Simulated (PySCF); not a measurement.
## Rotational lines of AtC⁺

Lines J+1 ← J of the vibrational ground state, computed from RHF-CCSD(T) constants of AtC⁺, ¹Σ⁺ (singlet), closed shell (basis At def2-SVPD with ECP60, C def2-SVPD; scalar-relativistic core potentials; PySCF 2.14; masses 209.9871 and 12.0000 u), in MHz:

```json
{"J": "0", "ν (MHz)": "21212.7"}
{"J": "1", "ν (MHz)": "42425.1"}
{"J": "2", "ν (MHz)": "63637.0"}
{"J": "3", "ν (MHz)": "84848.1"}
{"J": "4", "ν (MHz)": "106058.2"}
```

(1) Find B0 and the effective bond length r0; with αe = 0.00238 cm⁻¹, find Re.

Correlated steps freeze 5 core orbitals. Spin–orbit coupling is left out, which matters for elements this heavy, above all for dissociation energies. The CCSD T1 diagnostic is raised, a sign that a single reference may not be enough here.

Answers

(1) ν = 2B0(J+1) − 4D(J+1)³ gives B0 = 0.35379 cm⁻¹. With the reduced mass μred = 11.351 u, r0 = √(16.8576/(μred·B0)) (u, cm⁻¹, Å) = 2.0488 Å. Be = B0 + αe/2 = 0.35498 cm⁻¹ gives Re = 2.045 Å.
